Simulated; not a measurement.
Results of a calculation; reference values are marked as such.
Species: the francium ion Fr4+. Configuration: [Hg] 6p2 7p1 (not the ground configuration).

Code: a radial shooting solver on a logarithmic mesh with Libxc functionals. Model: Dirac Kohn-Sham, exchange-only PBE, spin-unpolarised, spherical densities, point nucleus; open shells fill j = l - 1/2 first.

Energy parts (eV):
total: -661759.41
kinetic: 789857.24
electron-nucleus: -1687113.37
Hartree: 247096.84
exchange: -11600.12

Orbitals (lengths in bohr, moments of r in powers of bohr; r(max) is where P^2 peaks):
| orbital | occ. | eigenvalue (eV) | <r^2> | <r> | <r^4> | r(max) |
|---|---|---|---|---|---|---|
| 1s1/2 | 2 | -101257.2 | 0.0003051 | 0.01479 | 2.618e-07 | 0.008939 |
| 2s1/2 | 2 | -18540.24 | 0.004539 | 0.06144 | 0.00003655 | 0.05273 |
| 2p1/2 | 2 | -17842.16 | 0.003164 | 0.05010 | 0.00002126 | 0.03815 |
| 2p3/2 | 4 | -14931.74 | 0.004337 | 0.05967 | 0.00003694 | 0.04646 |
| 3s1/2 | 2 | -4604.883 | 0.02936 | 0.1598 | 0.001308 | 0.1485 |
| 3p1/2 | 2 | -4289.159 | 0.02654 | 0.1506 | 0.001122 | 0.1380 |
| 3p3/2 | 4 | -3628.730 | 0.03276 | 0.1679 | 0.001681 | 0.1546 |
| 3d3/2 | 4 | -3120.329 | 0.02477 | 0.1453 | 0.001082 | 0.1195 |
| 3d5/2 | 6 | -2982.765 | 0.02644 | 0.1505 | 0.001217 | 0.1239 |
| 4s1/2 | 2 | -1146.526 | 0.1383 | 0.3499 | 0.02752 | 0.3320 |
| 4p1/2 | 2 | -1007.030 | 0.1391 | 0.3495 | 0.02851 | 0.3287 |
| 4p3/2 | 4 | -839.9230 | 0.1684 | 0.3850 | 0.04156 | 0.3617 |
| 4d3/2 | 4 | -615.3360 | 0.1710 | 0.3850 | 0.04555 | 0.3509 |
| 4d5/2 | 6 | -584.2588 | 0.1807 | 0.3960 | 0.05073 | 0.3606 |
| 4f5/2 | 6 | -290.6384 | 0.1838 | 0.3944 | 0.06255 | 0.3121 |
| 4f7/2 | 8 | -283.0155 | 0.1890 | 0.4001 | 0.06607 | 0.3164 |
| 5s1/2 | 2 | -263.8646 | 0.6291 | 0.7499 | 0.5599 | 0.7046 |
| 5p1/2 | 2 | -212.6614 | 0.6987 | 0.7884 | 0.7049 | 0.7309 |
| 5p3/2 | 4 | -176.7415 | 0.8512 | 0.8705 | 1.048 | 0.8040 |
| 5d3/2 | 4 | -102.8758 | 1.159 | 1.009 | 2.068 | 0.8920 |
| 5d5/2 | 6 | -97.8368 | 1.231 | 1.040 | 2.335 | 0.9178 |
| 6s1/2 | 2 | -67.9602 | 3.114 | 1.673 | 13.69 | 1.544 |
| 6p1/2 | 2 | -53.7044 | 3.870 | 1.862 | 21.45 | 1.697 |
| 6p3/2 | 0 | -47.5584 | 4.683 | 2.050 | 31.21 | 1.874 |
| 6d3/2 | 0 | -29.9603 | 7.965 | 2.668 | 91.90 | 2.413 |
| 6d5/2 | 0 | -29.2659 | 8.342 | 2.731 | 100.5 | 2.478 |
| 7s1/2 | 0 | -27.9212 | 12.84 | 3.404 | 223.9 | 3.276 |
| 7p1/2 | 1 | -23.3928 | 16.13 | 3.812 | 354.6 | 3.680 |
| 7p3/2 | 0 | -21.6746 | 18.59 | 4.093 | 468.5 | 3.978 |

The highest occupied level is 7p1/2 at -23.393 eV. The configuration is held as typed, so some empty levels lie below it. Summed over all electrons, <r^2> = 54.32 bohr^2, which gives a Langevin (diamagnetic) susceptibility term of -43 x 10^-6 cm^3/mol. The density falls to 0.001 e/bohr^3 at r = 4.61 bohr.

Time and hardware: the calculation behind this took 0.23 s (wall time) on one thread (processor not recorded).
